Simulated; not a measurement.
Species: Fe III. Configuration: [Ar] 3d6. Method: scalar-relativistic Kohn-Sham, PBE, spin-polarised, spherical densities, finite nucleus; open shells are filled with parallel spins first; Fermi nuclear charge, rms radius 3.7377 fm; computed with a radial shooting solver on a logarithmic mesh with Libxc functionals.

Normalised radial functions P(r) = r R(r), r in bohr:

r	3p up	3p down
0.002183	0.0011	0.0011
0.002797	0.0017	0.0017
0.003556	0.0027	0.0027
0.004557	0.0043	0.0042
0.005839	0.0068	0.0067
0.007423	0.0106	0.0105
0.009513	0.0167	0.0166
0.01209	0.0258	0.0257
0.0155	0.0403	0.0400
0.0197	0.0612	0.0607
0.02525	0.0929	0.0922
0.03235	0.1384	0.1374
0.04113	0.1988	0.1973
0.0527	0.2799	0.2779
0.067	0.3745	0.3718
0.08585	0.4794	0.4758
0.1091	0.5673	0.5630
0.1399	0.6092	0.6043
0.1792	0.5549	0.5498
0.2278	0.3706	0.3660
0.292	0.0328	0.0298
0.3712	-0.3930	-0.3931
0.4756	-0.8262	-0.8227
0.6046	-1.1055	-1.1007
0.7748	-1.1507	-1.1476
0.9929	-0.9605	-0.9605
1.262	-0.6584	-0.6619
1.617	-0.3563	-0.3626
2.056	-0.1531	-0.1595
2.635	-0.0468	-0.0504
3.35	-0.0102	-0.0114
4.293	-0.0013	-0.0015

3p up: eigenvalue -80.074 eV, 1 radial node at r = 0.298 bohr, <r> = 0.856 bohr, 90 % of the charge inside 1.32 bohr. 3p down: eigenvalue -75.780 eV, 1 radial node at r = 0.297 bohr, <r> = 0.861 bohr, 90 % of the charge inside 1.33 bohr.

The calculation behind this took 0.15 s on one thread (processor not recorded).
